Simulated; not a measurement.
Program: an electronic-structure code.

Input file:

```yaml
accuracy: low
crystal:
  lattice:
    - [6.02765, 0.0, 0.0]
    - [0.0, 6.02765, 0.0]
    - [0.0, 0.0, 6.02765]
  atoms:
    - { symbol: O, position: [0.81096022, 0.79152718, 0.97323142] }
    - { symbol: H, position: [0.85923626, 0.94125527, 0.98051014] }
    - { symbol: H, position: [0.83272948, 0.75726201, 0.8147535] }
    - { symbol: O, position: [0.48983513, 0.45384955, 0.61098777] }
    - { symbol: H, position: [0.32276532, 0.43285243, 0.60754881] }
    - { symbol: H, position: [0.49250106, 0.4185965, 0.45636498] }
    - { symbol: O, position: [0.65473475, 0.9664962, 0.50124901] }
    - { symbol: H, position: [0.51115639, 0.98057756, 0.56506333] }
    - { symbol: H, position: [0.70850206, 1.1004589, 0.54971483] }
    - { symbol: O, position: [0.34745084, 0.83858294, 0.94866582] }
    - { symbol: H, position: [0.34994479, 0.68609718, 0.8809702] }
    - { symbol: H, position: [0.49127384, 0.86986387, 0.90796103] }
    - { symbol: O, position: [0.62410699, 0.40232933, 0.16568698] }
    - { symbol: H, position: [0.47537502, 0.45396869, 0.14796662] }
    - { symbol: H, position: [0.70884366, 0.5282446, 0.16019264] }
    - { symbol: O, position: [0.11514114, -0.14276801, 0.36806678] }
    - { symbol: H, position: [0.04939227, -0.08231683, 0.2412529] }
    - { symbol: H, position: [0.23259348, -0.25582232, 0.28677911] }
    - { symbol: "N", position: [0.11370682, 0.31089608, 0.96567419] }
    - { symbol: H, position: [-0.03333714, 0.33684256, 1.06956172] }
    - { symbol: H, position: [0.06885276, 0.22363199, 0.81115839] }
    - { symbol: H, position: [0.24182121, 0.18401789, 1.01293125] }
basis:
  ecutwfc: 420.0
kpoints:
  mp_grid: { grid: [1, 1, 1] }
hamiltonian:
  xc: pbe
scf:
  occupations: { method: fermi_dirac, width: 0.05 }
  lower_state_search: "off"
  max_iter: 53
md:
  timestep: 0.5
  n_steps: 25
  ensemble: nve
  temperature: 1500.0
  initial_velocities: maxwell_boltzmann
  seed: 675192
  friction: 0.01
```

Command:

```bash
$ dft run input.yaml --threads 1 --pin off --max-ram 3072MiB --backend cpu --events-out ev --progress --plain --runs-dir out
```

Problem. What does the program answer?

Solution. The input was rejected before any iteration.

```
Error: invalid value for `md.friction`: only applies to ensemble: nvt_langevin or npt_langevin — drop it or switch ensemble
```

Time and hardware: the PBE dynamics run behind this (22 atoms in its input) lasted 0.04 s of wall time on one thread of AMD EPYC 7R43 (Zen 3). The host was shared with other jobs. The program was a development build.
